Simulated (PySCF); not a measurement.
Electron correlation in Ce⁴⁹⁺ (cerium, charge +49)

[He] 2s2 2p5, 2P determinant. Computed with PySCF 2.14 in an uncontracted even-tempered set (17 s from 25 bohr⁻², ratio 2.5; 11 p from 32 bohr⁻², ratio 2.5; 5 d from 130 bohr⁻², ratio 2.7; 4 f from 200 bohr⁻², ratio 2.7), with the spin-free X2C one-electron Hamiltonian (Gaussian nucleus). Frozen: nothing; 9 electrons correlated; the 13 highest virtual orbitals of each spin left out.

```json
{"level": "CCSD", "correlation energy (mhartree)": "-354.31"}
{"level": "(T)", "correlation energy (mhartree)": "-0.06"}
{"level": "CCSD(T)", "correlation energy (mhartree)": "-354.37"}
```

Diagnostics: T1 = 3.7e-05, D1 = 0.0001, largest double amplitude 0.005.

**Question.** Is a single reference adequate?

**Answer.** Yes, within this model without spin-orbit coupling: T1 lies below 0.03 and no double amplitude reaches 0.07.

At this charge the one-electron X2C treatment keeps the bare 1/r₁₂, with no two-electron picture change or Breit term. That inflates the 1s pair energies well beyond their four-component values; and a scalar Hamiltonian misses the large spin-orbit splitting of the p shells, which matters for ns² → np² pairs.
